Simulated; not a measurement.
Values are calculated unless marked as measured or tabulated.
Polarisability of neutral berkelium, [Rn] 5f9 7s2, at imaginary frequency. Code: a radial shooting solver on a logarithmic mesh with Libxc functionals. Model: scalar-relativistic Kohn-Sham, LDA (Slater exchange, VWN5 correlation), spin-polarised, spherical densities, finite nucleus; open shells are filled with parallel spins first (spin-orbit coupling, left out, can overturn this in heavy ions); Fermi nuclear charge, rms radius 5.82 fm (estimated from 0.836 A^(1/3) + 0.57 fm). Response by self-consistent Sternheimer equations with the Hartree and adiabatic LDA kernel, the relativistic mass of each level held fixed and spin-orbit coupling left out.

w (hartree)  alpha1(iw) (bohr^3)
0.00266                    123.8
0.0143                     122.5
0.0360                     116.1
0.0697                     99.73
0.118                      74.72
0.186                      49.75
0.280                      31.29
0.413                      19.67
0.605                      12.67
0.892                      8.259
1.35                       5.204
2.12                       2.997
3.59                       1.476
6.94                      0.5502
17.5                      0.1210

Static values: alpha1 = 123.8 bohr^3 (18.35 angstrom^3; uncoupled 236.1). C6 = 1816, triple-dipole C9 = 157800 atomic units. One-pole (London) frequency 4 C6 / (3 alpha1^2) = 0.158 hartree, against 0.083 for minus the highest occupied eigenvalue. Recommended static value: 125 bohr^3 (Schwerdtfeger and Nagle, 2023 table).

The run behind this took 2.8 s (wall time) on one thread (processor not recorded).
